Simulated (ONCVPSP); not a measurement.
**Logarithmic derivatives: Fm (Z = 100), ONCV**

```json
{
 "Element": "fermium (Fm)",
 "Generator": "ONCVPSP 4.0.1",
 "Type": "optimised norm-conserving Vanderbilt (ONCV)",
 "Functional": "PW91",
 "Relativity": "scalar-relativistic",
 "Frozen core": "[Xe] 4f14",
 "Valence charge": "32",
 "Reference configuration": "5d10 5f12 6s2 6p6 7s2",
 "Partial waves": "6s+7s: rc 1.95 bohr, ncon 4, nbas 7, qcut 7.3 1/bohr, 2 projectors; 6p: rc 1.60 bohr, ncon 3, nbas 8, qcut 5 1/bohr, 2 projectors, debl 1.3 Ha; 5d: rc 1.30 bohr, ncon 4, nbas 9, qcut 11.2 1/bohr, 2 projectors, debl 1.9 Ha; 5f: rc 1.25 bohr, ncon 4, nbas 9, qcut 14.1 1/bohr, 2 projectors, debl 0.7 Ha",
 "Local potential": "polynomial inside 0.85 bohr (lpopt 1, dvloc0 2 Ha)",
 "Core correction": "none"
}
```

In the d channel the program set the typed energies aside and used -5.018, 0.250 Ha.

The phase is arctan(r·R′/R) of the radial function R(r), unwrapped; energies in Ha, scanned from -7 to 5 Ha. A pole is an energy at which the radial function vanishes at the test radius. The pseudo phase is shifted by a multiple of π to meet the all-electron one at the reference energy, and phase errors are pseudo minus all-electron; the curves can meet again beyond the range given. Levels narrower than the energy grid can be missing from the lists of poles. Where the grid stepped over a known ghost or core level, its pole and its step of π were put in at the level’s energy.

Q: For each channel, where are the poles, and over which energies does the pseudopotential scatter like the atom?

A:

```csv
channel,radius (bohr),reference energy (Ha),"poles, all-electron","poles, pseudo",unbroken range about the reference energy with phases within 0.05 rad,phase error 1 Ha above the reference energy (rad)
s,1.98,-0.15,-1.86,-1.86,the whole range,-0.001
p,1.63,-0.92,1.62,"-2.65, 1.62",above -2.6,+0.000
d,1.32,-5.02,-4.56,-4.56,the whole range,-0.000
f,1.27,-0.18,1.58,1.57,the whole range,-0.000
```

Note: ghosts flagged at negative energy: s at -394.1 eV, p at -72.0 eV; no localised positive-energy state flagged. A true bound ghost makes a file unfit for plane-wave use.

Phases in the d channel:

| E (Ha) | all-electron | pseudo |
| --- | --- | --- |
| -6.96 | 1.150 | 1.150 |
| -6.32 | 0.978 | 0.978 |
| -5.68 | 0.119 | 0.119 |
| -5.04 | -1.342 | -1.342 |
| -4.40 | -1.613 | -1.613 |
| -3.76 | -1.717 | -1.717 |
| -3.12 | -1.785 | -1.785 |
| -2.48 | -1.844 | -1.844 |
| -1.84 | -1.907 | -1.907 |
| -1.20 | -1.983 | -1.983 |
| -0.56 | -2.085 | -2.086 |
| 0.08 | -2.239 | -2.239 |
| 0.72 | -2.491 | -2.491 |
| 1.36 | -2.910 | -2.909 |
| 2.00 | -3.454 | -3.453 |
| 2.64 | -3.892 | -3.891 |
| 3.28 | -4.157 | -4.155 |
| 3.92 | -4.315 | -4.314 |
| 4.56 | -4.416 | -4.415 |

The ONCVPSP run behind this took 6.1 s of wall time on one thread (processor not recorded).
